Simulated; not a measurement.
Program: an electronic-structure code. Geometries: PBE0-D4/def2-TZVP. ΔE: electronic, gas phase. CCSD(T)/CBS is the MP2 limit (def2-TZVPP, def2-QZVPP) plus CCSD(T) − MP2 in def2-TZVPP, frozen cores. DFT in def2-TZVPP. For Ga outer-core shells are correlated without core-valence functions, which leaves a few kJ/mol of doubt a bond. Scalar relativity is left out up to krypton. One conformer a species, not always the lowest.

Reaction (redistribution): `[BH2][Zn][OH]` + `N#[C][GaH][F]` → `[BH2][Zn][F]` + `N#[C][GaH][OH]`

```json
{"level": "BLYP-D4", "ΔE (kJ/mol)": "-18.5", "difference from CCSD(T)/CBS": "3.4"}
{"level": "r2SCANh-D4", "ΔE (kJ/mol)": "-18.3", "difference from CCSD(T)/CBS": "3.6"}
{"level": "PBE", "ΔE (kJ/mol)": "-17.3", "difference from CCSD(T)/CBS": "4.6"}
{"level": "BLYP", "ΔE (kJ/mol)": "-17.5", "difference from CCSD(T)/CBS": "4.4"}
{"level": "r2SCANh", "ΔE (kJ/mol)": "-18.2", "difference from CCSD(T)/CBS": "3.7"}
{"level": "BHLYP", "ΔE (kJ/mol)": "-19.6", "difference from CCSD(T)/CBS": "2.3"}
{"level": "LC-ωPBE", "ΔE (kJ/mol)": "-18.6", "difference from CCSD(T)/CBS": "3.3"}
{"level": "CCSD/def2-TZVPP", "ΔE (kJ/mol)": "-18.3", "difference from CCSD(T)/CBS": "3.6"}
{"level": "CCSD(T)/def2-TZVPP", "ΔE (kJ/mol)": "-17.6", "difference from CCSD(T)/CBS": "4.3"}
{"level": "MP2/def2-QZVPP", "ΔE (kJ/mol)": "-18.3", "difference from CCSD(T)/CBS": "3.6"}
{"level": "CCSD(T)/CBS", "ΔE (kJ/mol)": "-21.9", "difference from CCSD(T)/CBS": "0"}
```

Largest T1 diagnostic among the species: 0.017.

Leaving LDA and LC-ωPBE aside and taking each functional with its dispersion term where it has one, the values, not all of them listed here, spread over 2.7 kJ/mol, from BHLYP-D4 to B2PLYP. In def2-TZVPP, CCSD(T) changes the Hartree–Fock value by +3.5 kJ/mol (the triples alone add +0.8 kJ/mol) and MP2 changes it by +5.5 kJ/mol.

CCSD(T)/CBS has its own doubt, a few kJ/mol and more with outer-core shells, so smaller differences from it don't rank the levels.

Wall times of runs on species here (5 to 6 atoms): BLYP-D4/def2-TZVPP single point (4 runs), 1.2 to 3 s each; PBE0-D4/def2-TZVPP single point (4 runs), 1.4 to 3.9 s each; BHLYP-D4/def2-TZVPP single point (4 runs), 1.7 to 4.9 s each; MP2/def2-QZVPP single point (2 runs), 9.5 to 24 s each; PBE0-D4/def2-TZVP relaxation (4 runs), 10 to 61 s each; PBE0-D4/def2-TZVP vibrational analysis (4 runs), 37 s to 2.4 min each. They ran on 2 threads of various AMD EPYC and Arm Neoverse processors (where recorded). Some hosts were shared, and the program was a development build.
